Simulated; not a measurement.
The mean radii <r> (bohr) of the occupied orbitals of an atom or ion are listed with their occupations. Calculated with a radial shooting solver on a logarithmic mesh with Libxc functionals: scalar-relativistic Kohn-Sham, PBEsol, spin-polarised, spherical densities, point nucleus.

orbital  occ.      <r>
1s up       1  0.01216
1s down     1  0.01216
2s up       1  0.05105
2s down     1  0.05105
2p up       3  0.04873
2p down     3  0.04873
3s up       1   0.1320
3s down     1   0.1320
3p up       3   0.1382
3p down     3   0.1382
3d up       5   0.1262
3d down     5   0.1262
4s up       1   0.2838
4s down     1   0.2838
4p up       3   0.3094
4p down     3   0.3094
4d up       5   0.3198
4d down     5   0.3198
4f up       7   0.3101
4f down     7   0.3101
5s up       1   0.5774
5s down     1   0.5768
5p up       3   0.6555
5p down     3   0.6545
5d up       5   0.7585
5d down     5   0.7569
6s up       1    1.262
6p up       3    1.585
6p down     3    1.607
5f up       7    1.108
5f down     4    1.125
7s up       1    3.496
7s down     1    3.488
7p up       1    5.156

Name the element and its charge. Open shells, if any, are filled with parallel spins first.

Answer. Z = 99, einsteinium, charge 0: Es in [Xe] 4f14 5d10 5f11 6s1 6p6 7s2 7p1. The 1s radius gives Z: for a bare nucleus <r> = (2 gamma + 1)/(2Z) with gamma = sqrt(1 - (Z/c)^2), 0.01203 bohr for Z = 99, and screening makes it slightly larger (0.01216 here). The occupations add up to 99, and the charge is Z minus that.

Cost: the calculation behind this took 0.44 s of wall time on one thread (processor not recorded).
